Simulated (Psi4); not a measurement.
Someone meant to run MP2/STO-3G (Psi4) on C₂H₆NO, charge +1, singlet, at a GFN2-xTB geometry.

Psi4 was given this input:
```
memory 2 MB

molecule mol {
1 1
O     0.419742    1.335988    0.185942
C    -0.054338    0.283115    0.038637
N     1.009591   -0.914244   -0.162186
C    -1.419457   -0.234742    0.003078
H     0.773244   -1.741228    0.398216
H    -2.113387    0.595587   -0.125765
H    -1.572434   -0.966171   -0.787665
H    -1.656404   -0.714842    0.955158
H     1.939820   -0.564677    0.109659
H     1.046856   -1.187111   -1.152123
}

set {
  basis sto-3g
  reference rhf
}

energy('mp2')
print_variables()
```

The log (banner, timings and long lists left out):

```
Traceback (most recent call last):
  File "psi4", line 357, in <module>
  File "site-packages/psi4/driver/inputparser.py", line 702, in process_input
  File "__init__.py", line 208, in sub
  File "site-packages/psi4/driver/inputparser.py", line 258, in process_memory_command
  File "site-packages/psi4/driver/p4util/util.py", line 215, in set_memory
psi4.driver.p4util.exceptions.ValidationError: set_memory(): Requested 1.91 MiB (2.0 MB); minimum 250 MiB (263 MB). Please, sir, I want some more.
```

Question: Why isn't this the intended calculation, and what should change?

Answer: The memory is far too small. The program stops before any SCF cycle: `psi4.driver.p4util.exceptions.ValidationError: set_memory(): Requested 1.91 MiB (2.0 MB); minimum 250 MiB (263 MB). Please, sir, I want some more.`. Mend: memory 2 GB.
```diff
-memory 2 MB
+memory 2 GB
```
The mended run converges to -205.92015 Eh.
